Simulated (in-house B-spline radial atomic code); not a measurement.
Whole-atom quantities along the 44-electron series, configuration [Kr] 4d8. Computed with an all-electron radial atomic-structure program (B-spline basis): non-relativistic Hartree-Fock, average of the configuration, point nuclei.

For ions that NIST doesn't list, the configuration is carried over from the isoelectronic series.

This level leaves out relativity, spin-orbit splitting included, which matters for heavy ions.

```csv
ion,Z,E/Z² (Eh),Σ<r²> (bohr²),n(0)/Z³ (bohr⁻³),Lamb diamagnetic shielding (ppm),repulsion over attraction
Md57+,101,-2.9007,1.8986,0.72412,11377.7,0.08585
No58+,102,-2.9061,1.8509,0.72435,11502,0.085093
Lr59+,103,-2.9113,1.805,0.72457,11626.3,0.084348
Rf60+,104,-2.9165,1.7609,0.72479,11750.6,0.083616
Db61+,105,-2.9216,1.7183,0.725,11874.9,0.082896
Sg62+,106,-2.9266,1.6773,0.72521,11999.2,0.082188
Bh63+,107,-2.9315,1.6377,0.72542,12123.4,0.081491
Hs64+,108,-2.9363,1.5995,0.72562,12247.7,0.080806
Mt65+,109,-2.941,1.5627,0.72582,12372,0.080132
Ds66+,110,?,?,?,?,?
Rg67+,111,?,?,?,?,?
Cn68+,112,-2.9548,1.4596,0.7264,12744.9,0.078174
Fl70+,114,-2.9636,1.3965,0.72677,12993.5,0.07692
Mc71+,115,-2.9679,1.3664,0.72695,13117.7,0.076308
Lv72+,116,-2.9721,1.3374,0.72713,13242,0.075704
Ts73+,117,?,?,?,?,?
Og74+,118,-2.9804,1.282,0.72748,13490.6,0.074526
```

Fill in the row of Ds66+.

E/Z² (Eh): -2.9457; Σ<r²> (bohr²): 1.5271; n(0)/Z³ (bohr⁻³): 0.72602; Lamb diamagnetic shielding (ppm): 12496.3; repulsion over attraction: 0.079469.

Fill in the row of Rg67+.

E/Z² (Eh): -2.9503; Σ<r²> (bohr²): 1.4928; n(0)/Z³ (bohr⁻³): 0.72621; Lamb diamagnetic shielding (ppm): 12620.6; repulsion over attraction: 0.078817.

Fill in the row of Ts73+.

E/Z² (Eh): -2.9763; Σ<r²> (bohr²): 1.3092; n(0)/Z³ (bohr⁻³): 0.72731; Lamb diamagnetic shielding (ppm): 13366.3; repulsion over attraction: 0.075111.

With what power of Z does the column «Σ<r²> (bohr²)» change over this range?

A fit of the logarithm of its size against log Z from Z = 101 to 118 has slope -2.52. Unscreened non-relativistic hydrogenic orbitals would give -2.

Cost: 17 timed runs behind this took 0.04 to 0.07 s of wall time each (median 0.07 s), on one thread (processor not recorded).
